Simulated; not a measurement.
Question: Cf2+, configuration [Rn] 5f10 (the NIST ground configuration). Calculated with a radial shooting solver on a logarithmic mesh with Libxc functionals: scalar-relativistic Kohn-Sham, r2SCAN, spin-unpolarised, spherical densities, finite nucleus; meta-GGA in the generalised Kohn-Sham scheme; Fermi nuclear charge, rms radius 5.84 fm (estimated from 0.836 A^(1/3) + 0.57 fm); hard spherical wall at 2.5 bohr. Some entries of the table are withheld. Estimate them.

| orbital | occ. | eigenvalue (hartree) | <r^2> (bohr^2) |
|---|---|---|---|
| 1s | 2 | (1) | 0.0002180 |
| 2s | 2 | -956.3462 | 0.003226 |
| 2p | 6 | -775.6400 | 0.002992 |
| 3s | 2 | -246.6055 | 0.02067 |
| 3p | 6 | -197.0257 | 0.02277 |
| 3d | 10 | -157.9784 | 0.01910 |
| 4s | 2 | -65.16481 | 0.09410 |
| 4p | 6 | (2) | 0.1117 |
| 4d | 10 | -34.02246 | 0.1211 |
| 4f | 14 | -18.73705 | 0.1161 |
| 5s | 2 | -14.66228 | 0.3921 |
| 5p | 6 | -9.55261 | 0.5046 |
| 5d | 10 | (3) | 0.6942 |
| 6s | 2 | -2.03247 | 1.769 |
| 6p | 6 | -0.71531 | 2.192 |
| 5f | 10 | 0.03146 | 1.326 |
| 6d | 0 | 0.84311 | 2.561 |
| 7s | 0 | 2.26069 | 2.724 |
| 7p | 0 | (4) | 2.663 |

Answer: 
(1) 1s eigenvalue (hartree): -4984.028
(2) 4p eigenvalue (hartree): -48.96783
(3) 5d eigenvalue (hartree): -4.51790
(4) 7p eigenvalue (hartree): 3.69642

The run behind this took 0.2 s of wall time on one thread of Arm Neoverse N1. The host was shared with other jobs.
